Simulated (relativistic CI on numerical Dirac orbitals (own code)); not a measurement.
**Calculated levels, Pa2+**

These numbers are calculated, not measured: Dirac-Coulomb-Breit CI, orbitals from a KLI potential per configuration, model QED, valence Slater integrals scaled by 0.7 (own radial code, finite nucleus).

Configurations in the expansion (outside the closed core [Rn]): 5f3.

The lowest level is 5f3 4I°_9/2, with 87 % of that term; Hund's rules for 5f3 give 4I° with J = 9/2, in agreement.

```csv
No.,Configuration,Term,J,E (cm⁻¹),%,Landé g,Lifetime (s)
1,5f3,4I°,9/2,0.0,87,0.751,
2,5f3,4I°,11/2,2827.1,96,0.970,1.14e+00
3,5f3,4I°,13/2,5467.6,96,1.101,1.21e+00
4,5f3,4F°,3/2,6848.5,73,0.559,
5,5f3,2H°,9/2,7643.0,46,1.002,6.17e-01
6,5f3,4I°,15/2,7906.7,88,1.184,2.31e+00
7,5f3,4F°,5/2,8689.5,88,1.031,4.99e+00
8,5f3,4S°,3/2,9427.3,71,1.715,6.17e+00
9,5f3,4F°,7/2,9534.1,55,1.087,6.01e+00
10,5f3,4G°,5/2,10510.0,91,0.603,9.29e+00
11,5f3,4G°,7/2,11550.1,54,1.043,1.58e+00
12,5f3,4F°,9/2,11603.1,64,1.193,7.08e-01
13,5f3,2H°,11/2,11953.6,81,1.107,5.88e-01
14,5f3,2K°,13/2,12151.9,92,0.945,5.02e-01
15,5f3,2G°,7/2,13515.1,44,0.984,7.73e-01
16,5f3,2D°,3/2,13823.4,35,1.153,4.33e-01
17,5f3,4G°,9/2,14208.0,87,1.149,7.73e-01
18,5f3,2K°,15/2,14413.8,62,1.045,4.55e-01
19,5f3,2P°,1/2,14634.8,78,0.518,9.77e-01
20,5f3,2D°,5/2,15760.6,82,1.188,8.37e-01
21,5f3,4G°,11/2,16114.5,56,1.176,1.84e+00
22,5f3,2G°,9/2,16752.7,56,1.137,3.72e-01
23,5f3,4D°,3/2,17240.5,57,1.065,
24,5f3,4D°,5/2,17390.9,52,1.258,
25,5f3,2I°,11/2,17705.5,68,1.020,
26,5f3,4D°,1/2,18920.4,78,0.144,
27,5f3,2D°,3/2,19243.7,46,1.072,
28,5f3,2L°,15/2,19291.0,71,0.978,
29,5f3,2I°,13/2,19586.6,96,1.071,
30,5f3,2L°,17/2,20380.7,100,1.058,
```

Energies count from the lowest computed level; ° marks odd parity; lifetimes are radiative, by E1, M1, E2, M2 decay to levels of this space only; some are left blank where a channel outside the calculation adds to the decay or the decay crosses a small, uncertain gap.

The mean weight of the leading LS term, summed over parents, in these 30 levels is 72 %, and that of the leading jj configuration (from the same eigenvectors) 70 %.

One configuration and one scale for all Slater integrals: terms of lower spin can come out thousands of cm⁻¹ low, and their order can be wrong.

Landé's interval rule says that E(J) − E(J−1) = AJ with one A. For the ground term the intervals give A = 514.0, 406.2, 325.2 cm⁻¹ for J = 11/2, 13/2, 15/2; the multiplet is regular.

LS names give the leading component of a level, which can be under half, so a name can repeat, a term be missing and a line seem to break the LS rules.

The run behind this needed 0.13 s of wall time on one thread (processor not recorded).
